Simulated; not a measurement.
The iridium ion Ir2+, configuration [Xe] 4f14 5d7 (the NIST ground configuration). All-electron calculation, scalar-relativistic Kohn-Sham, B86b exchange with PBE correlation, spin-unpolarised, spherical densities, finite nucleus; Fermi nuclear charge, rms radius 5.4032 fm. Program: a radial shooting solver on a logarithmic mesh with Libxc functionals.

Radial electron density D(r) = 4 pi r^2 rho(r):

| r (bohr) | D(r) (e/bohr) |
|---|---|
| 0.001005 | 9.287 |
| 0.001161 | 11.51 |
| 0.00134 | 14.21 |
| 0.001548 | 17.46 |
| 0.001788 | 21.34 |
| 0.002048 | 25.67 |
| 0.002366 | 31.00 |
| 0.002732 | 37.16 |
| 0.003155 | 44.15 |
| 0.003644 | 51.93 |
| 0.004208 | 60.36 |
| 0.00486 | 69.23 |
| 0.005613 | 78.21 |
| 0.006482 | 86.82 |
| 0.007486 | 94.50 |
| 0.008645 | 100.7 |
| 0.009984 | 104.7 |
| 0.01153 | 106.2 |
| 0.01332 | 105.2 |
| 0.01538 | 102.2 |
| 0.01776 | 98.15 |
| 0.02035 | 95.02 |
| 0.0235 | 94.27 |
| 0.02714 | 97.79 |
| 0.03134 | 106.2 |
| 0.0362 | 118.4 |
| 0.04181 | 131.5 |
| 0.04828 | 141.0 |
| 0.05576 | 143.2 |
| 0.06439 | 136.8 |
| 0.07437 | 125.0 |
| 0.08589 | 114.2 |
| 0.09919 | 111.1 |
| 0.1146 | 117.6 |
| 0.1323 | 128.1 |
| 0.1528 | 132.3 |
| 0.1764 | 122.5 |
| 0.2022 | 102.5 |
| 0.2335 | 80.90 |
| 0.2696 | 70.60 |
| 0.3114 | 74.08 |
| 0.3596 | 82.26 |
| 0.4153 | 83.20 |
| 0.4796 | 72.36 |
| 0.5539 | 54.63 |
| 0.6397 | 38.12 |
| 0.7388 | 27.41 |
| 0.8532 | 21.98 |
| 0.9854 | 18.85 |
| 1.138 | 15.75 |
| 1.314 | 12.14 |
| 1.518 | 8.550 |
| 1.753 | 5.552 |
| 2.008 | 3.455 |
| 2.319 | 1.944 |
| 2.679 | 0.9981 |
| 3.093 | 0.4551 |
| 3.573 | 0.1785 |
| 4.126 | 0.05807 |
| 4.765 | 0.01507 |
| 5.503 | 0.003000 |

D(r) has 4 maxima, at r = 0.0117, 0.0540, 0.149, 0.393 bohr, and minima at 0.0226, 0.0968, 0.276 bohr, inside which lie 1.89, 11.07, 29.89 electrons.

Run time: the run behind this took 0.14 s (wall time) on one thread of Arm Neoverse V2. The host was shared, so the time is rough.
